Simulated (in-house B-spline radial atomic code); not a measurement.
A calculation on the dubnium ion Db⁴⁺ (an excited or competing configuration): its settings, and results tabulated from the run. Computed with a radial B-spline atomic code at the basis-set limit: Dirac-Hartree-Fock, average of configuration, Fermi nucleus of rms radius 5.95995 fm.

Command:
```bash
python run_scf.py task.json out
```
Settings (nuclear radius in fm, mass in u):
```
Z                105
configuration    [Xe] 4f13 5d10 5f14 6s2 6p6 6d1 10s1
hamiltonian      dirac
method           hf
spin_polarised   False
nucleus          fermi
rms_radius       5.95995
atomic_mass      268.12567
speed_of_light   137.035999084
```

Output (hartree, bohr):
```
 radial grid: 80 intervals, B-splines of order 8, outer radius 60 bohr

 iter        energy (Eh)    residual
    1      -39656.529144    3.09e+00
    2      -39664.485725    3.42e-01
    3      -39666.790051    1.01e-01
    4      -39666.872412    4.29e-02
    5      -39666.883153    9.88e-03
    6      -39666.883918    1.05e-03
    7      -39666.883929    6.78e-04
    8      -39666.883940    8.83e-05
    9      -39666.883940    1.73e-06
   10      -39666.883940    5.03e-07

 total energy                    -39666.88394
 kinetic                           53019.7343
 electron-nucleus                -106286.7627
 electron-electron                 13600.1444

 first-order corrections (not in the total)
   Gaunt                            68.8653
   retardation                      -7.1066
   frequency dependence             -1.9011
   self-energy                      62.1117
   Uehling                         -19.4735
   Wichmann-Kroll                    1.1791
   recoil                            0.0423

 orbital      occ     eigenvalue          <r>       <r^2>       <1/r>     <1/r^2>     <1/r^3>       r_max    small
 1s1/2      2.000     -5958.0876      0.01106 0.000175787     159.103       78142           -    0.006221  1.75e-01
 2s1/2      2.000     -1184.6164    0.0454606  0.00252692      41.647     14237.2           -     0.03909  4.24e-02
 2p1/2      2.000     -1147.6136    0.0359824  0.00167885     41.7845     4876.57           -      0.0266  4.28e-02
 2p3/2      4.000      -869.1655    0.0481208  0.00282816      26.598     977.625     57636.4     0.03736  3.38e-02
 3s1/2      2.000      -317.4654     0.119387    0.016497     14.8431     3446.76           -      0.1115  1.48e-02
 3p1/2      2.000      -300.3250     0.111196   0.0145933      14.783     1243.94           -      0.1022  1.48e-02
 3p3/2      4.000      -233.4494      0.13275   0.0205449      10.758     254.637     15226.5      0.1231  1.22e-02
 3d3/2      4.000      -207.2097      0.11373   0.0151944     10.6378     143.705     2731.09     0.09377  1.21e-02
 3d5/2      6.000      -194.9807     0.119802   0.0167328     9.95547     121.967     1924.96     0.09909  1.15e-02
 4s1/2      2.000       -91.1367     0.256353   0.0743675     6.35496      983.67           -      0.2467  5.66e-03
 4p1/2      2.000       -83.0084     0.252722   0.0728908     6.25445     353.825           -      0.2416  5.57e-03
 4p3/2      4.000       -64.1487     0.291745   0.0967748     4.91322     75.0533     4376.89      0.2798  4.62e-03
 4d3/2      4.000       -51.4889     0.284247   0.0930741     4.73638     41.1708     760.491      0.2662  4.38e-03
 4d5/2      6.000       -48.2231     0.295219    0.100168     4.49464     35.0957     519.515      0.2766  4.16e-03
 5s1/2      2.000       -24.2997     0.516343    0.298193     2.89057     276.858           -      0.4967  2.01e-03
 5p1/2      2.000       -20.7537     0.528956     0.31439     2.78136     96.2503           -      0.5044  1.90e-03
 5p3/2      4.000       -15.6400     0.607726      0.4146     2.27273     20.6733     1151.94      0.5771  1.54e-03
 4f5/2      5.571       -31.7135     0.277321   0.0892459     4.24537     21.6477     136.423      0.2289  3.77e-03
 4f7/2      7.429       -30.7883     0.282493   0.0924576      4.1558     20.6352     125.292      0.2333  3.67e-03
 5d3/2      4.000       -10.3889     0.654602    0.486273     2.05872     10.3545     175.802      0.6037  1.30e-03
 5d5/2      6.000        -9.6143     0.680662    0.525479     1.95992       8.787      117.37      0.6262  1.22e-03
 5f5/2      6.000        -3.5045     0.836651    0.823077     1.56928     4.19712     21.9899         0.7  8.33e-04
 5f7/2      8.000        -3.3635     0.857588    0.865605     1.52808     3.94633     19.7156      0.7142  7.97e-04
 6s1/2      2.000        -5.6486      1.10089     1.35219     1.24423     61.5866           -        1.02  5.37e-04
 6p1/2      2.000        -4.3840      1.18377     1.56874     1.14562     19.6731           -       1.082  4.67e-04
 6p3/2      4.000        -3.3763        1.399     2.18557    0.927558     3.93402     202.549       1.271  3.32e-04
 6d3/2      0.400        -2.0270      1.78203     3.57491    0.713388     1.45024     20.7232       1.561  2.00e-04
 6d5/2      0.600        -1.9608      1.85624     3.86931    0.679354     1.22087     13.4283       1.634  1.82e-04
 10s1/2     1.000        -0.3581      10.5377     123.366    0.128125     1.03171           -       11.42  1.53e-05

 Slater integrals (Eh)
   F0(4f5/2,4f5/2)               3.269894
   F2(4f5/2,4f5/2)               1.708713
   F4(4f5/2,4f5/2)               1.109322
   F0(4f5/2,4f7/2)               3.239530
   F2(4f5/2,4f7/2)               1.695742
   F4(4f5/2,4f7/2)               1.101547
   G2(4f5/2,4f7/2)               1.672447
   G4(4f5/2,4f7/2)               1.087101
   G6(4f5/2,4f7/2)               0.793961
   F0(4f5/2,6d3/2)               0.675491
   F2(4f5/2,6d3/2)               0.065204
   G1(4f5/2,6d3/2)               0.013241
   G3(4f5/2,6d3/2)               0.015001
   F0(4f5/2,6d5/2)               0.647200
   F2(4f5/2,6d5/2)               0.059144
   F4(4f5/2,6d5/2)               0.023422
   G1(4f5/2,6d5/2)               0.011944
   G3(4f5/2,6d5/2)               0.013442
   G5(4f5/2,6d5/2)               0.011630
   F0(4f5/2,10s1/2)              0.125249
   G3(4f5/2,10s1/2)              0.000589
   F0(4f7/2,4f7/2)               3.210250
   F2(4f7/2,4f7/2)               1.684144
   F4(4f7/2,4f7/2)               1.094854
   (list cut)
```

Run time, properties included: 2.3 s on 1 thread of x86-64 server CPU, on a shared host.

For the Dirac Hamiltonian the kinetic term is c α·p + (β - 1)c².
